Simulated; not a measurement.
Consider the ligand exchange at the Si–C bond: `[NH2][Al]([OH])[CH2][SiH3]` + `C[SiH2]N` → `C[SiH2]N[SiH3]` + `[CH3][Al]([NH2])[OH]`.

Computed with an electronic-structure code on PBE0-D4/def2-TZVP structures; ΔE is electronic, products minus reactants. CBS: MP2 limit from def2 TZ/QZ plus the TZ coupled-cluster correction, frozen cores. DFT in def2-TZVPP. B3LYP here is the variant with VWN-RPA as its local correlation; programs differ in this. One conformer a species, not always the lowest.

```json
{"level": "BLYP-D4", "ΔE (kJ/mol)": "-48.1", "difference from CCSD(T)/CBS": "-1.5"}
{"level": "r2SCAN-D4", "ΔE (kJ/mol)": "-44.0", "difference from CCSD(T)/CBS": "2.6"}
{"level": "B3LYP-D4", "ΔE (kJ/mol)": "-48.7", "difference from CCSD(T)/CBS": "-2.1"}
{"level": "r2SCANh-D4", "ΔE (kJ/mol)": "-44.3", "difference from CCSD(T)/CBS": "2.3"}
{"level": "CAM-B3LYP-D4", "ΔE (kJ/mol)": "-49.6", "difference from CCSD(T)/CBS": "-3.0"}
{"level": "PBE-QIDH", "ΔE (kJ/mol)": "-44.6", "difference from CCSD(T)/CBS": "2.0"}
{"level": "B3LYP", "ΔE (kJ/mol)": "-48.6", "difference from CCSD(T)/CBS": "-2.0"}
{"level": "LC-ωPBE", "ΔE (kJ/mol)": "-42.7", "difference from CCSD(T)/CBS": "3.9"}
{"level": "RPA@PBE/def2-TZVPP", "ΔE (kJ/mol)": "-47.2", "difference from CCSD(T)/CBS": "-0.6"}
{"level": "SCS-MP2/def2-TZVPP", "ΔE (kJ/mol)": "-49.8", "difference from CCSD(T)/CBS": "-3.2"}
{"level": "CCSD/def2-TZVPP", "ΔE (kJ/mol)": "-47.9", "difference from CCSD(T)/CBS": "-1.3"}
{"level": "CCSD(T)/def2-TZVPP", "ΔE (kJ/mol)": "-46.5", "difference from CCSD(T)/CBS": "0.1"}
{"level": "HF/def2-QZVPP", "ΔE (kJ/mol)": "-56.9", "difference from CCSD(T)/CBS": "-10.3"}
{"level": "SCS-MP2/def2-QZVPP", "ΔE (kJ/mol)": "-50.1", "difference from CCSD(T)/CBS": "-3.5"}
{"level": "HF/CBS(def2)", "ΔE (kJ/mol)": "-57.0", "difference from CCSD(T)/CBS": "-10.4"}
{"level": "CCSD/CBS(def2)", "ΔE (kJ/mol)": "-47.9", "difference from CCSD(T)/CBS": "-1.3"}
{"level": "CCSD(T)/CBS", "ΔE (kJ/mol)": "-46.6", "difference from CCSD(T)/CBS": "0"}
```

Largest T1 diagnostic among the species: 0.011.

In def2-TZVPP, CCSD(T) changes the Hartree–Fock value by +9.5 kJ/mol (the triples alone add +1.4 kJ/mol) and MP2 changes it by +8.5 kJ/mol. From BLYP to BHLYP (50 % exact exchange), in def2-TZVPP and without D4, ΔE moves by −3.9 kJ/mol. Leaving LDA and LC-ωPBE aside and taking each functional with its dispersion term where it has one, the values, not all of them listed here, spread over 11.9 kJ/mol, from BHLYP-D4 to PBE-D4.

CCSD(T)/CBS has its own doubt, a few kJ/mol and more with outer-core shells, so smaller differences from it don't rank the levels.

Wall times of runs on species here (10 to 13 atoms): BLYP-D4/def2-TZVPP single point (4 runs), 1.4 to 2.8 s each on 2 to 4 threads; PBE0-D4/def2-TZVPP single point (4 runs), 2 to 4 s each on 2 to 4 threads; LC-wPBE/def2-TZVPP single point, 3.4 s on 4 threads; r2SCANh-D4/def2-TZVPP single point (4 runs), 3.1 to 7 s each on 2 to 4 threads; PBE0-D4/def2-TZVP relaxation (4 runs), 20 to 36 s each on 2 to 4 threads; PBE0-D4/def2-TZVP vibrational analysis (4 runs), 96 s to 3.4 min each on 2 to 4 threads. They ran on Arm Neoverse V1 or Intel Xeon Platinum 8488C (where recorded). Some hosts were shared, so the times are rough. The program was a development build.
